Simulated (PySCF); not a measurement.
# Structure from NMR data

The spectra below were simulated for a compound C$_{5}$H$_{10}$O$_{4}$Si.

¹H NMR (400 MHz, computed): δ 5.17 (sept, 1H), 4.95 (s, 3H), 1.39 (d, 6H).

¹³C{¹H} NMR (computed): δ 163.2 (C), 163.1 (C), 72.7 (CH), 23.2 (CH3, 2C).

Non-relativistic, one conformer, no solvent, averaged over atoms made equivalent by symmetry, fast rotation or ring inversion. Shieldings: GIAO PBE0/pcSseg-1; coordinates at the GFN2-xTB level; PySCF 2.14.0 with density-fitted response routines.

δ = σ(ref) − σ, references computed at the same level: ¹H and ¹³C vs TMS.

Question: Which candidate is it?
A. CCCOC(=O)C(=O)O[SiH3]
B. CC(=O)O[SiH]1OCCCO1
C. CC(C)OC(=O)C(=O)O[SiH3]

Answer: C. 

1. The formula gives 2 degrees of unsaturation (no ring in the answer).
2. 4 carbon signals for 5 carbons: some carbons are equivalent by symmetry or fast rotation.
3. Carbon types of the structure: 2 × C, 1 × CH, 2 × CH3, leaving 3 H on heteroatoms.
4. δC 163.2: carbonyl carbon.
5. δC 163.1: ester carbonyl carbon; lone-pair donation from the attached heteroatom keeps it upfield of a ketone carbonyl.
6. δC 72.7: sp3 CH bonded to O; the inductive effect lowers its shielding.
7. δC 23.2: methyl carbon; saturated and bonded to C and H only.
8. δH 5.17: hydrogen on an sp3 CH bonded to O; its carbon carries O, an electronegative neighbour.

The others: CC(=O)O[SiH]1OCCCO1 would give 6 signals for carbon-bound and other non-exchanging H, not 3; CCCOC(=O)C(=O)O[SiH3] would give 5 carbon signals, not 4.

Shifts are as computed. Against solution values, carbons near 30 ppm lie about +3 ppm off and those near 130 ppm about +5 ppm. Of 1211 compounds with measured shifts, 218 miss one by over three times the rms of a fit or turn the order of signals round; such compounds aren't used in these exercises. Multiplicities follow the n + 1 count of equivalent neighbours, as no J values were calculated; m marks all less simple cases, F and P coupling included.

Time and hardware: 3 timed runs behind this (PBE0/pcSseg-1 NMR shielding; inputs of 20 atoms) took 38 to 90 s of wall time each, on one thread of Arm Neoverse V2 (where recorded). Some hosts were shared, so the times are rough.
